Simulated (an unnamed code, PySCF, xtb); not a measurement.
Gas-phase reaction R1 → 2 P1, each structure at its B3LYP-D3(BJ)/def2-TZVP stationary point, reached from a drawn start (curvature not checked).
R1, H8O2Si2 (SMILES O.[SiH3]O[SiH3]) (charge 0, multiplicity 1):
```xyz
12

Si     1.48047     0.07546    -0.66711
O     -0.11358     0.10778    -0.22779
Si    -1.61803     0.07267    -0.90558
H      1.61231     0.61293    -2.04180
H      2.23229     0.92296     0.27925
H      1.98234    -1.31304    -0.62661
H     -2.57860     0.51531     0.12498
H     -1.94382    -1.30143    -1.34657
H     -1.65929     0.98612    -2.07024
O      0.24832    -0.59250     2.61936
H      0.40628     0.21644     3.11593
H     -0.04868    -0.30270     1.74616
```
P1, H4OSi (SMILES O[SiH3]) (charge 0, multiplicity 1, Z-matrix in Å and degrees):
```
Si
O 1 1.6534
H 2 0.9587 1 118.61
H 1 1.4799 2 109.46 3 120.46
H 1 1.4799 4 108.83 2 -119.60
H 1 1.4846 4 109.30 5 -119.30
```

```
level                                                                 reaction energy (kcal/mol)  minus MP2/CBS(aug-cc-pV(T+d)Z, aug-cc-pV(Q+d)Z) + ΔCCSD(T)/aug-cc-pV(T+d)Z
--------------------------------------------------------------------  --------------------------  --------------------------------------------------------------------------
GFN1-xTB                                                                                   -2.46                                                                      -11.98
GFN2-xTB                                                                                    5.85                                                                       -3.67
HF/aug-cc-pV(T+d)Z                                                                          6.54                                                                       -2.99
HF/aug-cc-pV(Q+d)Z                                                                          6.48                                                                       -3.05
PBE-D3(BJ)/def2-TZVPPD                                                                      8.82                                                                       -0.71
BLYP/def2-TZVPPD                                                                            5.90                                                                       -3.62
BLYP-D3(BJ)/def2-TZVPPD                                                                     9.63                                                                        0.11
BLYP-D4/def2-TZVPPD                                                                         9.59                                                                        0.07
revPBE/def2-TZVPPD                                                                          5.11                                                                       -4.42
revPBE-D3(BJ)/def2-TZVPPD                                                                   8.67                                                                       -0.85
revPBE-D4/def2-TZVPPD                                                                       8.85                                                                       -0.67
r2SCAN-D4/def2-TZVPPD                                                                       8.79                                                                       -0.73
BHLYP/def2-TZVPPD                                                                           7.53                                                                       -1.99
CAM-B3LYP-D3(BJ)/def2-TZVPPD                                                                9.58                                                                        0.05
wB97X-V/def2-TZVPPD                                                                         8.73                                                                       -0.79
B2PLYP-D4/def2-TZVPPD                                                                       9.40                                                                       -0.13
MP2/CBS(aug-cc-pV(T+d)Z, aug-cc-pV(Q+d)Z)                                                   9.45                                                                       -0.07
SCS-MP2/aug-cc-pV(T+d)Z                                                                     9.42                                                                       -0.11
CCSD(T)/aug-cc-pV(T+d)Z                                                                    10.11                                                                        0.58
MP2/CBS(aug-cc-pV(T+d)Z, aug-cc-pV(Q+d)Z) + ΔCCSD(T)/aug-cc-pV(T+d)Z                        9.52                                                                        0.00
```

 The comparison column counts from a level with limits of its own.

P less R. No zero-point or thermal terms. One arrangement of each flexible species, with no search for the lowest; P1 is the eclipsed form of silanol, not the staggered one. No counterpoise correction.

Correlated levels freeze the cores. CBS: X⁻³ extrapolation of the correlation energy, Hartree–Fock from the larger set.

The values were computed with the unnamed code; PySCF for the D3/D4 terms; xtb for the GFN methods. All values are computed, each at the level named.
